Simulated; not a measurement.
Ti4+, configuration [Ne] 3s2 3p5.75 4f0.25 (fractional occupations, a model configuration).

Method: Dirac Kohn-Sham, PBEsol, spin-unpolarised, spherical densities, finite nucleus; open shells fill j = l - 1/2 first; Fermi nuclear charge, rms radius 3.5921 fm; computed with a radial shooting solver on a logarithmic mesh with Libxc functionals.

Energy parts (eV):
| part | energy |
|---|---|
| total | -23091.062 |
| kinetic | 23317.537 |
| electron-nucleus | -53933.917 |
| Hartree | 8595.817 |
| exchange-correlation | -1070.499 |

Orbitals (lengths in bohr, moments of r in powers of bohr; <r^-3> diverges for s and p1/2):
| orbital | occ. | eigenvalue (eV) | <r> | <r^-3> | small-component weight |
|---|---|---|---|---|---|
| 1s1/2 | 2 | -4920.777 | 0.06965 | - | 6.20e-03 |
| 2s1/2 | 2 | -595.9674 | 0.3249 | - | 1.08e-03 |
| 2p1/2 | 2 | -507.4394 | 0.2881 | - | 1.06e-03 |
| 2p3/2 | 4 | -501.6792 | 0.2908 | 259.7 | 1.05e-03 |
| 3s1/2 | 2 | -116.8867 | 0.9704 | - | 2.41e-04 |
| 3p1/2 | 2 | -92.8686 | 1.015 | - | 2.15e-04 |
| 3p3/2 | 3.75 | -92.1200 | 1.021 | 33.95 | 2.13e-04 |
| 3d3/2 | 0 | -55.1665 | 1.123 | 3.184 | 1.51e-04 |
| 3d5/2 | 0 | -55.0876 | 1.125 | 3.153 | 1.51e-04 |
| 4s1/2 | 0 | -38.5191 | 2.385 | - | 6.28e-05 |
| 4f5/2 | 0.25 | -16.8848 | 3.706 | 0.05128 | 2.06e-05 |
| 4f7/2 | 0 | -16.8840 | 3.707 | 0.05125 | 2.06e-05 |

The highest occupied level is 4f5/2 at -16.885 eV. The configuration is held as typed, so some empty levels lie below it. The density falls to 0.001 e/bohr^3 at r = 2.77 bohr. The electron density at the nucleus is 8477 e/bohr^3. Summed over all electrons, <r^2> = 13.85 bohr^2, which gives a Langevin (diamagnetic) susceptibility term of -11 x 10^-6 cm^3/mol.

Run time: the run behind this took 0.06 s (wall time) on one thread (processor not recorded).
